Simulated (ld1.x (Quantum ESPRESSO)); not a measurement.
# praseodymium: ultrasoft pseudisation with LDA (PZ), scalar-relativistic reference atom.

```
Element                 : Pr
Generator               : ld1.x (Quantum ESPRESSO) 7.5
Type                    : ultrasoft
Functional              : LDA (PZ)
Relativity              : scalar-relativistic
Frozen core             : [Kr] 4d10 5s2
Valence charge          : 11
Reference configuration : 4f2.5 5p6 5d0.5 6s2 6p0
Partial waves           : 6s (bound): rcut 3.50, rcutus 4.45 bohr; 6s channel at 0.75 Ry: rcut 3.50, rcutus 4.45 bohr; 5p (bound): rcut 2.85, rcutus 3.25 bohr; 6p (bound, empty): rcut 2.85, rcutus 3.25 bohr; 5d (bound): rcut 2.35, rcutus 3.00 bohr; 5d channel at 1.7 Ry: rcut 2.35, rcutus 3.00 bohr; 4f (bound): rcut 0.90, rcutus 1.25 bohr; 4f channel at 0.85 Ry: rcut 0.90, rcutus 1.25 bohr
Local potential         : all-electron potential smoothed inside 3.90 bohr (lloc = -1)
Core correction         : Bessel-smoothed model core inside 0.85 bohr
Augmentation charge     : built from norm-conserving waves at rcut, not smoothed further
```

All-electron outer shells of the reference configuration (LDA (PZ), scalar-relativistic, ld1.x):

```tsv
shell	level (eV)	outermost node (bohr)	outermost maximum (bohr)
4d	-113.38	0.30	0.64
5s	-40.66	0.74	1.35
5p	-22.75	0.79	1.53
6s	-3.78	1.79	3.71
4f	-3.74	–	0.69
5d	-2.63	0.90	2.22
6p	-1.36	2.14	4.94
```

Task: Is a potential produced?

Result: No. ld1.x (Quantum ESPRESSO) 7.5 stopped with "run_pseudo: Errors in PS-KS equation": the pseudo-atom solver did not find the valence states with the expected number of nodes, which is the usual sign of a ghost state. Before that it printed "Warning: n=1, l=0 expected 0 nodes, found 1".

Time and hardware: the calculation behind this lasted 0.85 s of wall time on one thread (processor not recorded).
